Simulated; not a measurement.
## Nudged elastic band run: BClFH4NO

The input (input.yaml):

```yaml
crystal:
  periodic: [false, false, false]
  atoms:
    - { symbol: B, position_ang: [-0.188219, -0.212323, -0.40187] }
    - { symbol: F, position_ang: [-0.778925, 0.36903, 0.696002] }
    - { symbol: "N", position_ang: [1.148783, 0.065384, -0.671317] }
    - { symbol: H, position_ang: [1.705714, 0.683255, -0.096743] }
    - { symbol: H, position_ang: [1.624496, -0.333596, -1.467737] }
    - { symbol: O, position_ang: [-0.941766, -1.035067, -1.176581] }
    - { symbol: H, position_ang: [-1.845623, -1.117824, -0.84965] }
    - { symbol: Cl, position_ang: [1.196874, 2.290791, 2.183173] }
    - { symbol: H, position_ang: [0.218864, 1.557951, 1.729822] }
basis:
  gaussian: { orbitals: cc-pVDZ }
hamiltonian:
  xc: cam_b3lyp
neb:
  order_check: false
  images: 7
  f_tol: 0.05
  max_iterations: 60
  final_atoms:
    - { symbol: B, position_ang: [0.08149462, 0.59010359, -0.45609242] }
    - { symbol: F, position_ang: [-0.23724785, -0.07396689, 2.28544462] }
    - { symbol: "N", position_ang: [1.27512711, -0.05434291, -0.78082867] }
    - { symbol: H, position_ang: [1.31371282, -0.98864419, -1.16597315] }
    - { symbol: H, position_ang: [2.17369089, 0.32663753, -0.51993246] }
    - { symbol: O, position_ang: [-1.1789624, 0.16010343, -0.70207039] }
    - { symbol: H, position_ang: [-1.22071999, -0.73458318, -1.06087136] }
    - { symbol: Cl, position_ang: [0.190478, 2.2208156, 0.32298537] }
    - { symbol: H, position_ang: [-0.25737521, 0.82147801, 2.02243744] }
  initial_path:
    images:
      - { positions_ang: [[-0.188219, -0.212323, -0.40187], [-0.778925, 0.36903, 0.696002], [1.148783, 0.065384, -0.671317], [1.705714, 0.683255, -0.096743], [1.624496, -0.333596, -1.467737], [-0.941766, -1.035067, -1.176581], [-1.845623, -1.117824, -0.84965], [1.196874, 2.290791, 2.183173], [0.218864, 1.557951, 1.729822]] }
      - { positions_ang: [[-0.14328572, -0.15696206, -0.30818482], [-0.64047005, 0.28764772, 0.92910277], [1.21707673, 0.03495326, -0.65858136], [1.74950831, 0.26348822, -0.27126109], [1.70369782, -0.04060532, -1.3137106], [-0.98804295, -0.76638977, -1.10375058], [-1.80725376, -1.03417102, -0.82019071], [0.91751297, 2.23440456, 1.79456132], [0.13145465, 1.44523541, 1.69711407]] }
      - { positions_ang: [[-0.09835244, -0.10160113, -0.21449965], [-0.50201511, 0.20626544, 1.16220354], [1.28537047, 0.00452252, -0.64584571], [1.79330262, -0.15627855, -0.44577918], [1.78289964, 0.25238536, -1.1596842], [-1.0343199, -0.49771255, -1.03092016], [-1.76888453, -0.95051804, -0.79073142], [0.63815194, 2.17801813, 1.40594963], [0.04404531, 1.33251982, 1.66440615]] }
      - { positions_ang: [[-0.05341916, -0.04624019, -0.12081447], [-0.36356016, 0.12488316, 1.39530431], [1.3536642, -0.02590822, -0.63311007], [1.83709693, -0.57604533, -0.62029727], [1.86210145, 0.54537604, -1.0056578], [-1.08059685, -0.22903532, -0.95808974], [-1.73051529, -0.86686506, -0.76127213], [0.35879091, 2.12163169, 1.01733795], [-0.04336404, 1.21980423, 1.63169822]] }
      - { positions_ang: [[-0.00848588, 0.00912075, -0.0271293], [-0.22510521, 0.04350088, 1.62840508], [1.42195794, -0.05633896, -0.62037443], [1.88089124, -0.99581211, -0.79481536], [1.94130327, 0.83836672, -0.8516314], [-1.1268738, 0.0396419, -0.88525932], [-1.69214606, -0.78321208, -0.73181284], [0.07942988, 2.06524526, 0.62872626], [-0.13077338, 1.10708864, 1.59899029]] }
      - { positions_ang: [[0.01400924, 0.15436646, -0.13437008], [-0.22814087, 0.01413394, 1.79266497], [1.38525023, -0.05583995, -0.66048799], [1.73909664, -0.99402013, -0.88760481], [1.99940018, 0.71043442, -0.76870666], [-1.13989595, 0.06975729, -0.83946209], [-1.57428954, -0.77105485, -0.81407747], [0.10719191, 2.10413784, 0.55229104], [-0.16242384, 1.03568598, 1.70485208]] }
      - { positions_ang: [[0.03650437, 0.29961217, -0.24161086], [-0.23117653, -0.01523301, 1.95692485], [1.34854252, -0.05534093, -0.70060155], [1.59730203, -0.99222815, -0.98039425], [2.05749708, 0.58250212, -0.68578193], [-1.1529181, 0.09987267, -0.79366485], [-1.45643302, -0.75889763, -0.8963421], [0.13495394, 2.14303043, 0.47585582], [-0.1940743, 0.96428332, 1.81071387]] }
      - { positions_ang: [[0.0589995, 0.44485788, -0.34885164], [-0.23421219, -0.04459995, 2.12118473], [1.31183482, -0.05484192, -0.74071511], [1.45550743, -0.99043617, -1.0731837], [2.11559399, 0.45456983, -0.60285719], [-1.16594025, 0.12998805, -0.74786762], [-1.3385765, -0.7467404, -0.97860673], [0.16271597, 2.18192301, 0.39942059], [-0.22572476, 0.89288067, 1.91657565]] }
      - { positions_ang: [[0.08149462, 0.59010359, -0.45609242], [-0.23724785, -0.07396689, 2.28544462], [1.27512711, -0.05434291, -0.78082867], [1.31371282, -0.98864419, -1.16597315], [2.17369089, 0.32663753, -0.51993246], [-1.1789624, 0.16010343, -0.70207039], [-1.22071999, -0.73458318, -1.06087136], [0.190478, 2.2208156, 0.32298537], [-0.25737521, 0.82147801, 2.02243744]] }
```

Command:

```bash
$ dft run input.yaml --threads 4 --pin off --max-ram 5120MiB --backend cpu --events-out ev --progress --plain --runs-dir out
```

Output, in part (warnings, iteration lines):

```
NEB end point (image 0): max|allowed force component| = 6.650e-3 eV/Å (the criterion of neb.relax_end_points is 1.000e-2)
NEB end point (image 8): max|allowed force component| = 2.438e-2 eV/Å (the criterion of neb.relax_end_points is 1.000e-2)
NEB iter   1: max|band force component| = 1.099e2 eV/Å  barrier→ = 22.3218 eV  barrier← = 21.4698 eV  Δτ_max = 0.2000 Å  (245 SCF iters)
NEB iter   2: max|band force component| = 3.795e1 eV/Å  barrier→ = 7.8138 eV  barrier← = 6.9617 eV  Δτ_max = 0.2000 Å  (236 SCF iters)
NEB iter   3: max|band force component| = 1.697e1 eV/Å  barrier→ = 3.7842 eV  barrier← = 2.9322 eV  Δτ_max = 0.1971 Å  (230 SCF iters)
NEB iter   4: max|band force component| = 6.708e0 eV/Å  barrier→ = 2.2348 eV  barrier← = 1.3828 eV  Δτ_max = 0.2000 Å  (228 SCF iters)
NEB iter   5: max|band force component| = 3.216e0 eV/Å  barrier→ = 2.1963 eV  barrier← = 1.3443 eV  Δτ_max = 0.2000 Å  (221 SCF iters)
NEB iter   6: max|band force component| = 1.932e0 eV/Å  barrier→ = 2.0300 eV  barrier← = 1.1780 eV  Δτ_max = 0.2000 Å  (211 SCF iters)
NEB iter   7: max|band force component| = 1.853e0 eV/Å  barrier→ = 1.8163 eV  barrier← = 0.9643 eV  Δτ_max = 0.2000 Å  (215 SCF iters)
NEB iter   8: max|band force component| = 1.800e0 eV/Å  barrier→ = 1.7033 eV  barrier← = 0.8513 eV  Δτ_max = 0.1955 Å  (220 SCF iters)
NEB iter   9: max|band force component| = 1.361e0 eV/Å  barrier→ = 1.4897 eV  barrier← = 0.6377 eV  Δτ_max = 0.1893 Å  (212 SCF iters)
NEB iter  10: max|band force component| = 5.486e-1 eV/Å  barrier→ = 1.2784 eV  barrier← = 0.4264 eV  Δτ_max = 0.1974 Å  (221 SCF iters)
NEB iter  11: max|band force component| = 1.807e0 eV/Å  barrier→ = 1.3439 eV  barrier← = 0.4919 eV  Δτ_max = 0.1010 Å  (218 SCF iters)
NEB iter  12: max|band force component| = 6.434e-1 eV/Å  barrier→ = 1.2582 eV  barrier← = 0.4061 eV  CI = image 5  Δτ_max = 0.2000 Å  (216 SCF iters)
NEB iter  13: max|band force component| = 6.052e-1 eV/Å  barrier→ = 1.5238 eV  barrier← = 0.6717 eV  CI = image 5  Δτ_max = 0.1976 Å  (217 SCF iters)
NEB iter  14: max|band force component| = 5.864e-1 eV/Å  barrier→ = 1.6529 eV  barrier← = 0.8009 eV  CI = image 5  Δτ_max = 0.1990 Å  (220 SCF iters)
NEB iter  15: max|band force component| = 6.638e-1 eV/Å  barrier→ = 1.7241 eV  barrier← = 0.8721 eV  CI = image 5  Δτ_max = 0.1983 Å  (222 SCF iters)
NEB iter  16: max|band force component| = 7.968e-1 eV/Å  barrier→ = 1.7627 eV  barrier← = 0.9106 eV  CI = image 5  Δτ_max = 0.2000 Å  (212 SCF iters)
NEB iter  17: max|band force component| = 1.010e0 eV/Å  barrier→ = 1.7367 eV  barrier← = 0.8847 eV  CI = image 5  Δτ_max = 0.1983 Å  (209 SCF iters)
NEB iter  18: max|band force component| = 5.624e-1 eV/Å  barrier→ = 1.6984 eV  barrier← = 0.8464 eV  CI = image 5  Δτ_max = 0.1980 Å  (207 SCF iters)
NEB iter  19: max|band force component| = 6.797e-1 eV/Å  barrier→ = 1.6470 eV  barrier← = 0.7950 eV  CI = image 5  Δτ_max = 0.1026 Å  (208 SCF iters)
NEB iter  20: max|band force component| = 9.471e-1 eV/Å  barrier→ = 1.5143 eV  barrier← = 0.6623 eV  CI = image 5  Δτ_max = 0.0511 Å  (217 SCF iters)
NEB iter  21: max|band force component| = 9.008e-1 eV/Å  barrier→ = 1.5042 eV  barrier← = 0.6522 eV  CI = image 5  Δτ_max = 0.1021 Å  (194 SCF iters)
NEB iter  22: max|band force component| = 7.038e-1 eV/Å  barrier→ = 1.4975 eV  barrier← = 0.6455 eV  CI = image 5  Δτ_max = 0.1805 Å  (219 SCF iters)
NEB iter  23: max|band force component| = 3.222e-1 eV/Å  barrier→ = 1.4426 eV  barrier← = 0.5906 eV  CI = image 5  Δτ_max = 0.1992 Å  (213 SCF iters)
NEB iter  24: max|band force component| = 2.576e-1 eV/Å  barrier→ = 1.4317 eV  barrier← = 0.5796 eV  CI = image 5  Δτ_max = 0.1989 Å  (214 SCF iters)
NEB iter  25: max|band force component| = 2.652e-1 eV/Å  barrier→ = 1.4206 eV  barrier← = 0.5686 eV  CI = image 5  Δτ_max = 0.0999 Å  (216 SCF iters)
NEB iter  26: max|band force component| = 1.923e-1 eV/Å  barrier→ = 1.4097 eV  barrier← = 0.5576 eV  CI = image 5  Δτ_max = 0.0998 Å  (213 SCF iters)
NEB iter  27: max|band force component| = 2.144e-1 eV/Å  barrier→ = 1.4148 eV  barrier← = 0.5627 eV  CI = image 5  Δτ_max = 0.0500 Å  (212 SCF iters)
NEB iter  28: max|band force component| = 1.586e-1 eV/Å  barrier→ = 1.4122 eV  barrier← = 0.5602 eV  CI = image 5  Δτ_max = 0.0998 Å  (212 SCF iters)
NEB iter  29: max|band force component| = 1.997e-1 eV/Å  barrier→ = 1.3900 eV  barrier← = 0.5379 eV  CI = image 5  Δτ_max = 0.0500 Å  (212 SCF iters)
NEB iter  30: max|band force component| = 2.929e-1 eV/Å  barrier→ = 1.3998 eV  barrier← = 0.5478 eV  CI = image 5  Δτ_max = 0.0500 Å  (206 SCF iters)
NEB iter  31: max|band force component| = 1.404e-1 eV/Å  barrier→ = 1.4066 eV  barrier← = 0.5545 eV  CI = image 5  Δτ_max = 0.0501 Å  (205 SCF iters)
NEB iter  32: max|band force component| = 4.144e-1 eV/Å  barrier→ = 1.4098 eV  barrier← = 0.5578 eV  CI = image 5  Δτ_max = 0.0250 Å  (204 SCF iters)
NEB iter  33: max|band force component| = 4.338e-1 eV/Å  barrier→ = 1.4075 eV  barrier← = 0.5554 eV  CI = image 5  Δτ_max = 0.0500 Å  (201 SCF iters)
NEB iter  34: max|band force component| = 3.577e-1 eV/Å  barrier→ = 1.3991 eV  barrier← = 0.5471 eV  CI = image 5  Δτ_max = 0.1001 Å  (204 SCF iters)
NEB iter  35: max|band force component| = 2.838e-1 eV/Å  barrier→ = 1.4110 eV  barrier← = 0.5590 eV  CI = image 5  Δτ_max = 0.1992 Å  (211 SCF iters)
NEB iter  36: max|band force component| = 4.634e-1 eV/Å  barrier→ = 1.4265 eV  barrier← = 0.5744 eV  CI = image 5  Δτ_max = 0.1991 Å  (213 SCF iters)
NEB iter  37: max|band force component| = 2.651e-1 eV/Å  barrier→ = 1.4120 eV  barrier← = 0.5600 eV  CI = image 5  Δτ_max = 0.1991 Å  (215 SCF iters)
NEB iter  38: max|band force component| = 6.227e-1 eV/Å  barrier→ = 1.4007 eV  barrier← = 0.5487 eV  CI = image 5  Δτ_max = 0.1984 Å  (214 SCF iters)
NEB iter  39: max|band force component| = 1.233e-1 eV/Å  barrier→ = 1.4066 eV  barrier← = 0.5545 eV  CI = image 5  Δτ_max = 0.2000 Å  (216 SCF iters)
NEB iter  40: max|band force component| = 3.146e-1 eV/Å  barrier→ = 1.4605 eV  barrier← = 0.6085 eV  CI = image 5  Δτ_max = 0.0997 Å  (212 SCF iters)
NEB iter  41: max|band force component| = 3.970e-1 eV/Å  barrier→ = 1.4229 eV  barrier← = 0.5709 eV  CI = image 5  Δτ_max = 0.0500 Å  (196 SCF iters)
NEB iter  42: max|band force component| = 5.806e-1 eV/Å  barrier→ = 1.4211 eV  barrier← = 0.5691 eV  CI = image 5  Δτ_max = 0.0500 Å  (204 SCF iters)
NEB iter  43: max|band force component| = 4.807e-1 eV/Å  barrier→ = 1.4262 eV  barrier← = 0.5741 eV  CI = image 5  Δτ_max = 0.1002 Å  (197 SCF iters)
NEB iter  44: max|band force component| = 4.104e-1 eV/Å  barrier→ = 1.4276 eV  barrier← = 0.5756 eV  CI = image 5  Δτ_max = 0.1971 Å  (212 SCF iters)
NEB iter  45: max|band force component| = 2.964e-1 eV/Å  barrier→ = 1.3708 eV  barrier← = 0.5188 eV  CI = image 5  Δτ_max = 0.2000 Å  (210 SCF iters)
NEB iter  46: max|band force component| = 1.404e-1 eV/Å  barrier→ = 1.4077 eV  barrier← = 0.5556 eV  CI = image 5  Δτ_max = 0.2000 Å  (216 SCF iters)
NEB iter  47: max|band force component| = 2.219e-1 eV/Å  barrier→ = 1.4074 eV  barrier← = 0.5553 eV  CI = image 5  Δτ_max = 0.1005 Å  (213 SCF iters)
NEB iter  48: max|band force component| = 1.154e0 eV/Å  barrier→ = 1.4623 eV  barrier← = 0.6102 eV  CI = image 5  Δτ_max = 0.0500 Å  (217 SCF iters)
NEB iter  49: max|band force component| = 1.081e0 eV/Å  barrier→ = 1.4635 eV  barrier← = 0.6114 eV  CI = image 5  Δτ_max = 0.0998 Å  (207 SCF iters)
NEB iter  50: max|band force component| = 7.428e-1 eV/Å  barrier→ = 1.4296 eV  barrier← = 0.5775 eV  CI = image 5  Δτ_max = 0.2000 Å  (181 SCF iters)
NEB iter  51: max|band force component| = 1.399e0 eV/Å  barrier→ = 1.5115 eV  barrier← = 0.6595 eV  CI = image 4  Δτ_max = 0.1984 Å  (212 SCF iters)
NEB iter  52: max|band force component| = 6.795e-1 eV/Å  barrier→ = 1.9686 eV  barrier← = 1.1165 eV  CI = image 4  Δτ_max = 0.1003 Å  (227 SCF iters)
NEB iter  53: max|band force component| = 6.180e-1 eV/Å  barrier→ = 1.9135 eV  barrier← = 1.0615 eV  CI = image 4  Δτ_max = 0.1000 Å  (208 SCF iters)
NEB iter  54: max|band force component| = 5.643e-1 eV/Å  barrier→ = 1.8472 eV  barrier← = 0.9951 eV  CI = image 4  Δτ_max = 0.1000 Å  (208 SCF iters)
NEB iter  55: max|band force component| = 3.922e-1 eV/Å  barrier→ = 1.8065 eV  barrier← = 0.9545 eV  CI = image 4  Δτ_max = 0.0997 Å  (202 SCF iters)
NEB iter  56: max|band force component| = 2.642e-1 eV/Å  barrier→ = 1.7727 eV  barrier← = 0.9207 eV  CI = image 4  Δτ_max = 0.1976 Å  (194 SCF iters)
NEB iter  57: max|band force component| = 3.565e-1 eV/Å  barrier→ = 1.7176 eV  barrier← = 0.8656 eV  CI = image 4  Δτ_max = 0.0997 Å  (196 SCF iters)
NEB iter  58: max|band force component| = 4.570e-1 eV/Å  barrier→ = 1.7040 eV  barrier← = 0.8519 eV  CI = image 4  Δτ_max = 0.0998 Å  (201 SCF iters)
NEB iter  59: max|band force component| = 4.877e-1 eV/Å  barrier→ = 1.6950 eV  barrier← = 0.8429 eV  CI = image 4  Δτ_max = 0.0997 Å  (201 SCF iters)
NEB iter  60: max|band force component| = 3.872e-1 eV/Å  barrier→ = 1.6886 eV  barrier← = 0.8366 eV  CI = image 4  Δτ_max = 0.0992 Å  (201 SCF iters)
Error: NEB band did not converge after 60 iterations: max|band force component| = 3.87e-1 eV/Å (threshold 5.0e-2); raise `neb.max_iterations` in a new run, which can start from the last band evaluated (`neb.initial_path`, with `crystal.atoms` and `neb.final_atoms` set to its first and last images), …
```

The run ended unconverged. The band didn't meet its force threshold, so its energies are provisional: the largest band force was still 0.39 eV/Å, and over the last iterations the top moved between 1.69 and 1.70 eV. Inner images lie below an end point, which means an intermediate or an end that isn't the lowest structure nearby. The orbitals stay closed-shell, which can raise the energy where a bond breaks towards radicals; this wasn't checked here.

Final band (atoms are numbered from 1 in the order of the input):

```
image  path coordinate (Å)  energy (kcal/mol)  B1–F2 (Å)  Cl8–H9 (Å)  B1–Cl8 (Å)
    0                 0.00                0.0       1.38        1.30        3.86
    1                 1.21                0.7       1.37        1.30        3.99
    2                 2.42                1.0       1.37        1.30        3.97
    3                 3.63                3.1       1.38        1.31        3.21
    4                 4.84               38.9       1.70        1.69        2.19
    5                 6.23               32.4       2.51        2.33        1.83
    6                 7.62               19.1       2.75        2.36        1.83
    7                 9.01               18.7       2.90        2.15        1.83
    8                10.40               19.6       2.84        2.25        1.81
```

Run time: 7.3 min on 4 threads of Arm Neoverse V2, on a shared host, peak memory 0.23 GiB.
